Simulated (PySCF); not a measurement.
Species: `C=C(C)[Si@@H](F)NC`. The columns A, B, C and D hold Mulliken, IAO, Hirshfeld and ESP-fitted charges (e) of one PBE0/pcSseg-1 density (PySCF), in a shuffled order. Coordinates in Å (GFN2-xTB); the density's dipole moment is (1.03, -0.45, -1.87) D.

```csv
atom,x,y,z,A,B,C,D
C1,-1.657,0.999,-1.005,-0.495,-0.299,-0.080,-0.095
C2,-1.156,0.294,0.001,+0.139,-0.279,-0.631,-0.081
C3,-1.710,-1.054,0.357,-0.507,-0.419,-0.183,-0.118
Si4,0.288,0.910,1.047,+0.667,+1.298,+1.150,+0.451
F5,-0.037,0.729,2.621,-0.329,-0.543,-0.433,-0.212
N6,1.598,-0.170,0.820,-0.637,-0.692,-0.694,-0.247
C7,2.181,-0.487,-0.463,-0.092,-0.296,-0.097,-0.068
H8,-2.479,0.638,-1.606,+0.198,+0.142,+0.108,+0.045
H9,-1.270,1.969,-1.270,+0.162,+0.144,+0.107,+0.042
H10,-2.078,-1.039,1.381,+0.150,+0.157,+0.135,+0.048
H11,-0.925,-1.806,0.304,+0.146,+0.154,+0.129,+0.044
H12,-2.523,-1.339,-0.308,+0.154,+0.141,+0.109,+0.044
H13,0.517,2.345,0.902,-0.126,-0.181,-0.156,-0.088
H14,2.270,-0.248,1.570,+0.346,+0.262,+0.198,+0.118
H15,1.400,-0.451,-1.220,+0.086,+0.146,+0.116,+0.041
H16,2.604,-1.493,-0.443,+0.075,+0.142,+0.116,+0.043
H17,2.970,0.215,-0.750,+0.065,+0.123,+0.105,+0.034
```

Question: Which column most likely holds the ESP-fitted charges?

Answer: A. Σ q r misses the density's dipole by 0.07 D (A), 0.83 D (D), 1.35 D (C), 1.50 D (B). Charges fitted to the outside potential are the only set here that is tied to the molecule's multipoles.

Question: And the Hirshfeld charges?

Answer: D. The mean sizes are 0.107 e (D), 0.257 e (A), 0.267 e (C), 0.319 e (B), and Hirshfeld charges are commonly the smallest of these schemes.

As computed, A = ESP-fitted, B = IAO, C = Mulliken, D = Hirshfeld. Hydrogens on carbon: ESP-fitted +0.06 to +0.20, IAO +0.12 to +0.16, Mulliken +0.10 to +0.14, Hirshfeld +0.03 to +0.05 e.

The IAO scheme projects the occupied orbitals on a minimal set of polarised atomic orbitals and counts the electrons in each atom's part of it. The ESP scheme fits charges at the nuclei, held to the total charge, to the electrostatic potential on points at 1.4 to 2.0 times the van der Waals radii.

The structure is a single GFN2-xTB conformer in the gas phase; no vibrational or solvent corrections.

The run behind these numbers computed NMR shieldings as well. The run took 71 s of wall time on an Intel Xeon at 2.50 GHz with one thread, no GPU, on a shared host, and the process peaked at 0.80 GiB of memory.

The values belong to the conformer `[CH2:1]=[C:2]([CH3:3])[Si@@H:4]([F:5])[NH:6][CH3:7]`: C1–C2–Si4–F5 132°, C2–Si4–N6–C7 57°.
